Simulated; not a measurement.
Reactions of `[SiH3][AlH][S][SiH3]`.

Computed with an electronic-structure code on PBE0-D4/def2-TZVP structures; ΔE is electronic, products minus reactants. CBS: MP2 limit from def2 TZ/QZ plus the TZ coupled-cluster correction, frozen cores. This one scheme is used for every species. For Br, Ge, Sc outer-core shells are correlated without core-valence functions, which leaves a few kJ/mol of doubt a bond. Scalar relativity is left out up to krypton. Each species was taken in one conformer, which may not be the lowest.

```csv
reaction,CCSD(T)/CBS(def2) (eV)
`[SiH3][AlH][S][SiH3]` + H₂S → `[SiH3][AlH][SH]` + `[SiH3]S`,0.09
`[SiH3][AlH][S][SiH3]` + `SS` → `[SiH3]SS` + `[AlH2][S][SiH3]`,-0.48
`[SiH3][AlH][S][SiH3]` + `NC(N)=O` → `NC(=O)N[SiH3]` + `[SiH3][AlH][SH]`,0.09
`[SiH3][AlH][S][SiH3]` + `CC1(Cl)C=C1` → `[SiH3]C1(Cl)C=C1` + `[CH3][AlH][S][SiH3]`,-0.21
`[SiH3][AlH][S][SiH3]` + `CC[SiH2]F` → `F[SiH2]CC[SiH3]` + `[AlH2][S][SiH3]`,0.24
`[SiH3][AlH][S][SiH3]` + `O[SiH2][GeH3]` → `O[SiH]([SiH3])[GeH3]` + `[AlH2][S][SiH3]`,0.10
`[SiH3][AlH][S][SiH3]` + `O[SiH](Cl)Cl` → `[SiH3]O[SiH](Cl)Cl` + `[SiH3][AlH][SH]`,-0.43
`[SiH3][AlH][S][SiH3]` + `C[O][Sc]([OH])[Cl]` → `C[O][Sc]([Cl])[O][SiH3]` + `[SiH3][AlH][SH]`,?
`[SiH3][AlH][S][SiH3]` + HBr → `[SiH3][AlH][Br]` + `[SiH3]S`,?
`[SiH3][AlH][S][SiH3]` + `C1=C[SiH2]O1` → `[SiH3]C1=CO[SiH2]1` + `[AlH2][S][SiH3]`,?
```

Question: Fill in the missing values. (Best estimate.)

Answer: The calculation gave: `[SiH3][AlH][S][SiH3]` + `C[O][Sc]([OH])[Cl]` → `C[O][Sc]([Cl])[O][SiH3]` + `[SiH3][AlH][SH]`: -0.52 eV; `[SiH3][AlH][S][SiH3]` + HBr → `[SiH3][AlH][Br]` + `[SiH3]S`: -0.41 eV; `[SiH3][AlH][S][SiH3]` + `C1=C[SiH2]O1` → `[SiH3]C1=CO[SiH2]1` + `[AlH2][S][SiH3]`: -0.13 eV.

Largest T1 diagnostic: 0.015, for `C[O][Sc]([OH])[Cl]`.

Wall times of runs on species here (2 to 14 atoms): PBE0-D4/def2-TZVP relaxation (24 runs), 0.6 to 78 s each on 2 to 4 threads, plus one NVIDIA H100 GPU for 2 of the runs; PBE0-D4/def2-TZVP vibrational analysis (18 runs), 2.9 s to 3.3 min each on 2 to 4 threads, plus one NVIDIA H100 GPU for 2 of the runs. They ran on various AMD EPYC, Arm Neoverse and Intel Xeon processors (where recorded). Some hosts and some GPUs were shared with other jobs. The program was a development build.
